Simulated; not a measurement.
Species: Es. Configuration: [Rn] 5f11 7s2 (the NIST ground configuration). Calculated with a radial shooting solver on a logarithmic mesh with Libxc functionals: scalar-relativistic Kohn-Sham, Slater X-alpha with alpha = 0.697, spin-unpolarised, spherical densities, finite nucleus; Fermi nuclear charge, rms radius 5.85 fm (estimated from 0.836 A^(1/3) + 0.57 fm).

X-ray form factor f0, the Fourier transform of the density (f0(0) = 99):

| sin(theta)/lambda (1/angstrom) | f0 (electrons) |
|---|---|
| 0.05 | 97.456 |
| 0.1 | 93.765 |
| 0.15 | 89.246 |
| 0.2 | 84.459 |
| 0.25 | 79.640 |
| 0.3 | 74.980 |
| 0.4 | 66.628 |
| 0.5 | 59.743 |
| 0.6 | 54.080 |
| 0.8 | 45.281 |
| 1 | 38.734 |
| 1.25 | 32.483 |
| 1.5 | 27.455 |
| 2 | 19.902 |

Run time: the run behind this took 0.16 s of wall time on one thread (processor not recorded).
